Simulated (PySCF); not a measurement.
Compound: C8H6OS.
Cartesian coordinates in Å at the PBE0-D3(BJ)/def2-SVP level; atoms count from 1:
```xyz
16
C8H6OS angstrom
C     -2.953   -0.267    0.240
C     -2.660    0.801   -0.556
O     -1.325    0.946   -0.676
C     -0.734   -0.035    0.045
C      0.708   -0.064    0.048
C      1.573    0.790   -0.602
C      2.936    0.463   -0.379
C      3.091   -0.630    0.433
S      1.578   -1.270    0.934
C     -1.697   -0.816    0.635
H     -3.945   -0.621    0.512
H     -3.271    1.526   -1.088
H      1.223    1.620   -1.216
H      3.775    1.017   -0.803
H      4.016   -1.097    0.769
H     -1.522   -1.679    1.273
```

Linear response at wB97X-D/def2-SVPD (PySCF, frozen core in the response, non-relativistic).

Static isotropic polarisability: 117.82 au (17.46 Å³), principal values 66.4, 114.2, 172.9 au.

Question: What is the polarisability at 1064 nm and at the sodium D line?

Answer: 120.16 au at 1064 nm (+2.0 %), 126.54 au at 589.3 nm (+7.4 %). The rise at 589.3 nm is 3.73 times that at 1064 nm; a pure ω² law gives 3.26. The lowest singlet lies at 285 nm, shorter than both wavelengths.

Question: What is the isotropic C6 coefficient between two such molecules, C6 = (3/π)∫α(iω)² dω?

Answer: 4717 au (Eh·bohr⁶) by a ten-point quadrature over imaginary frequencies, which is 2820 eV·Å⁶ or 272 J·nm⁶/mol.

Question: Which effective excitation energy ω̄ makes London's formula C6 = (3/4)α²ω̄ exact here?

Answer: ω̄ = 4·C6/(3α²) = 0.453 Eh = 12.3 eV. A one-pole form α(ω) = α/(1 − ω²/ω̄²) fitted to the 1064 nm value gives 8.4 eV. London's choice of the ionisation energy (7.63 eV, ΔSCF at the same level) gives C6 = 2920 au, 38 % too low.

Question: What molar refraction at the D line follows from R = (4π/3)·N_A·α′, with α′ the polarisability volume?

Answer: α′ = 18.75 Å³ gives R = 47.30 cm³/mol, for isolated, non-vibrating species.

Question: The lowest 6 singlets have (eV, f): 4.35, 0.457; 5.49, 0.058; 5.69, 0.000; 6.11, 0.057; 6.15, 0.000; 6.38, 0.007. What share of the static polarisability do they carry in the sum over states α = Σ f/ω²?

Answer: 20.62 au, 17.5 % of α; the largest term, 17.93 au, is that of the state at 4.35 eV. Their oscillator strengths add up to 0.58. Higher states carry the rest.

Question: What three-body coefficient follows from the one-pole estimate C9 = (3/4)·α·C6?

Answer: 417000 au. This is an estimate from the two numbers above, not a computed integral.

Question: What n − 1 at the D line would an ideal gas of it have at 273.15 K and 1 atm (2.6868 × 10¹⁹ cm⁻³), by n − 1 = 2π·N·α′?

Answer: 31.65 × 10⁻⁴, a formal value whether or not that pressure can be reached.

Question: How anisotropic is the static polarisability, by Δα² = ½[(α1 − α2)² + (α2 − α3)² + (α3 − α1)²]?

Answer: Δα = 92.4 au, or 0.78 of the isotropic value.

One conformer stands for the species.

wB97X-D is run here without its empirical dispersion term; that term would change no orbital, density or response property at a fixed geometry.

Timing: of two timed runs behind this (TDDFT wB97X-D/def2-SVPD; inputs of 16 atoms), the shorter took 82 s of wall time and the longer 2.2 min, on one thread (processor not recorded).
